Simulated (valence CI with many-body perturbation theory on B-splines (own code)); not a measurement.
## Level structure of Cm64+

Level of theory: configuration interaction combined with many-body perturbation theory (CI+MBPT): four valence electrons over a frozen Dirac-Fock core [Ar] 3d10, radial functions for each j: 11 s, 11 p, 10 d, 8 f, 5 g, 2 h, with the one-electron correlation potential Σ1, the two-electron term Σ2, the three-electron term Σ3, Breit, model QED; selected CI, second order for the rest, scaled by the run's own slope (own B-spline code, finite nucleus).

No measured spectrum was set against this ion. As an estimate, large intervals hold to a few tenths of a per cent, small ones and those within an open d or f shell to about a per cent. Among the levels kept, up to 560 cm⁻¹ of a level comes from second order outside the variational space, and about a tenth of that is noise between levels of different J, which matters for small intervals.

Levels 1 to 45 of 178, with energies above the lowest level, (4s^2 4p1/2^2) J=0. "Leading %" is the weight of the configuration and term that name the level; weights of strongly mixed levels are sums over their largest components and can fall short. In the jj column 3d3/2^4 stands for four electrons in 3d with j = 3/2. Lifetimes count E1, E2, E3, M1 and M2 decay at the calculated energies, and are blank where another channel may lead or the interval is too uncertain; long ones can be off by a factor of two.

```tsv
No.	Configuration	Term	J	E (× 10³ cm⁻¹)	Leading %	Lifetime	Second component	Leading jj
1	4s2.4p2	3P	0	0.00	68		32 % 4s2.4p2 1S	4s^2 4p1/2^2 (100 %)
2	4s2.4p2	3P	1	3125.2	100	2.89 ns		4s^2 4p1/2 4p3/2 (100 %)
3	4s2.4p2	1D	2	3173.9	65	25.4 ns	34 % 4s2.4p2 3P	4s^2 4p1/2 4p3/2 (100 %)
4	4s.4p3	3P°	2	4411.2	48	16.6 ps	25 % 4s.4p3 5S°	4s 4p1/2^2 4p3/2 (98 %)
5	4s.4p3	3D°	1	4578.2	31	288 fs	29 % 4s.4p3 1P°	4s 4p1/2^2 4p3/2 (94 %)
6	4s2.4p.4d	3F°	2	5003.3	75	21.8 ps	20 % 4s2.4p.4d 1D°	4s^2 4p1/2 4d3/2 (99 %)
7	4s2.4p.4d	3D°	1	5230.1	49	81.7 fs	30 % 4s2.4p.4d 1P°	4s^2 4p1/2 4d3/2 (94 %)
8	4s2.4p.4d	3P°	2	5756.8	47	897 fs	34 % 4s2.4p.4d 3D°	4s^2 4p1/2 4d5/2 (98 %)
9	4s2.4p.4d	3F°	3	5769.8	49	1.17 ps	28 % 4s2.4p.4d 1F°	4s^2 4p1/2 4d5/2 (99 %)
10	4s.4p2.4d	3D	1	6303.9	46	7.45 ps	36 % 4s.4p2.4d 5F	4s 4p1/2^2 4d3/2 (99 %)
11	4s2.4p2	3P	2	6336.5	59	139 ps	32 % 4s2.4p2 1D	4s^2 4p3/2^2 (92 %)
12	4s.4p2.4d	3D	2	6352.7	26	7.73 ps	15 % 4s.4p2.4d 5F	4s 4p1/2^2 4d3/2 (91 %)
13	4s2.4p2	1S	0	6444.8	67	676 ps	32 % 4s2.4p2 3P	4s^2 4p3/2^2 (99 %)
14	4s.4p2.4d	3D	3	7025.9	37	1.12 ps	18 % 4s.4p2.4d 5D	4s 4p1/2^2 4d5/2 (98 %)
15	4s.4p2.4d	3F	2	7120.8	26	1.04 ps	22 % 4s.4p2.4d 1D	4s 4p1/2^2 4d5/2 (98 %)
16	4s.4p3	3D°	2	7479.8	49	685 fs	47 % 4s.4p3 5S°	4s 4p1/2 4p3/2^2 (98 %)
17	4s.4p3	3D°	3	7588.2	98	836 fs		4s 4p1/2 4p3/2^2 (98 %)
18	4s.4p3	3P°	0	7653.3	95	389 fs	4 % 4s2.4p.4d 3P°	4s 4p1/2 4p3/2^2 (95 %)
19	4s.4p3	3P°	1	7747.6	41	224 fs	20 % 4s.4p3 3S°	4s 4p1/2 4p3/2^2 (95 %)
20	4s.4p3	1D°	2	7760.1	70	164 fs	15 % 4s.4p3 3D°	4s 4p1/2 4p3/2^2 (92 %)
21	4s2.4p.4f	3G	3	7769.1	73	1.41 ps	19 % 4s2.4p.4f 1F	4s^2 4p1/2 4f5/2 (99 %)
22	4s.4p3	3S°	1	7778.2	34	128 fs	25 % 4s.4p3 3P°	4s 4p1/2 4p3/2^2 (99 %)
23	4s2.4p.4f	3F	2	7844.0	46	1.45 ps	31 % 4s2.4p.4f 1D	4s^2 4p1/2 4f5/2 (99 %)
24	4s2.4p.4f	3D	3	8012.1	52	1.92 ps	30 % 4s2.4p.4f 3F	4s^2 4p1/2 4f7/2 (98 %)
25	4s2.4p.4f	3G	4	8015.5	42	2.51 ps	31 % 4s2.4p.4f 1G	4s^2 4p1/2 4f7/2 (99 %)
26	4s2.4p.4d	3D°	2	8320.5	49	92.3 fs	20 % 4s2.4p.4d 1D°	4s^2 4p3/2 4d3/2 (91 %)
27	4s2.4p.4d	3F°	3	8337.3	49	137 fs	37 % 4s2.4p.4d 1F°	4s^2 4p3/2 4d3/2 (97 %)
28	4s2.4p.4d	3P°	0	8342.7	95	115 fs	4 % 4s.4p3 3P°	4s^2 4p3/2 4d3/2 (95 %)
29	4s2.4p.4d	3P°	1	8343.4	54	109 fs	36 % 4s2.4p.4d 3D°	4s^2 4p3/2 4d3/2 (95 %)
30	4s2.4p.4d	3F°	4	8835.7	99	1.50 ns		4s^2 4p3/2 4d5/2 (99 %)
31	4s2.4p.4d	3P°	2	8901.5	44	1.49 ps	42 % 4s2.4p.4d 1D°	4s^2 4p3/2 4d5/2 (98 %)
32	4p4	3P	2	9034.8	59	199 fs	29 % 4p4 1D	4p1/2^2 4p3/2^2 (87 %)
33	4s2.4p.4d	3D°	3	9034.8	63	499 fs	33 % 4s2.4p.4d 1F°	4s^2 4p3/2 4d5/2 (96 %)
34	4s2.4p.4d	1P°	1	9076.6	62	760 fs	25 % 4s2.4p.4d 3P°	4s^2 4p3/2 4d5/2 (98 %)
35	4s.4p2.4f	3F°	2	9079.7	45	1.02 ps	33 % 4s.4p2.4f 5G°	4s 4p1/2^2 4f5/2 (99 %)
36	4s.4p2.4f	3F°	3	9096.4	29	1.25 ps	14 % 4s.4p2.4f 5G°	4s 4p1/2^2 4f5/2 (96 %)
37	4p4	1S	0	9132.2	56	203 fs	30 % 4p4 3P	4p1/2^2 4p3/2^2 (86 %)
38	4s.4p2.4f	3F°	4	9295.9	39	2.17 ps	18 % 4s.4p2.4f 5D°	4s 4p1/2^2 4f7/2 (99 %)
39	4s.4p2.4d	5D	0	9321.4	80	1.88 ps	15 % 4s.4p2.4d 3P	4s 4p1/2 4p3/2 4d3/2 (94 %)
40	4s.4p2.4d	5D	1	9321.7	50	4.97 ps	23 % 4s.4p2.4d 5F	4s 4p1/2 4p3/2 4d3/2 (99 %)
41	4s.4p2.4d	5F	2	9328.4	43	910 fs	15 % 4s.4p2.4d 3F	4s 4p1/2 4p3/2 4d3/2 (95 %)
42	4s.4p2.4f	3G°	3	9339.3	25	1.92 ps	22 % 4s.4p2.4f 1F°	4s 4p1/2^2 4f7/2 (97 %)
43	4s.4p2.4d	5F	3	9361.7	42	3.66 ps	35 % 4s.4p2.4d 3F	4s 4p1/2 4p3/2 4d3/2 (98 %)
44	4s.4p2.4d	3G	4	9461.2	32	11.7 ps	19 % 4s.4p2.4d 1G	4s 4p1/2 4p3/2 4d3/2 (97 %)
45	4s.4p2.4d	3F	2	9544.6	63	211 fs	10 % 4s.4p2.4d 3P	4s 4p1/2 4p3/2 4d3/2 (94 %)
```

Where two levels of one J and parity lie close, their mixing, g and order are uncertain.

The ionisation energy to 4s2.4p 2P°_1/2 of the next ion comes out as 4793.3 eV (NIST: 4791 ± 24 eV (theoretical)). All 178 levels together are meant to be complete up to 13088 × 10³ cm⁻¹.

Cost: the calculation behind this needed 86 s of wall time on one thread of AMD EPYC 9R45 (Zen 5). The host was shared with other jobs, which can slow a run.
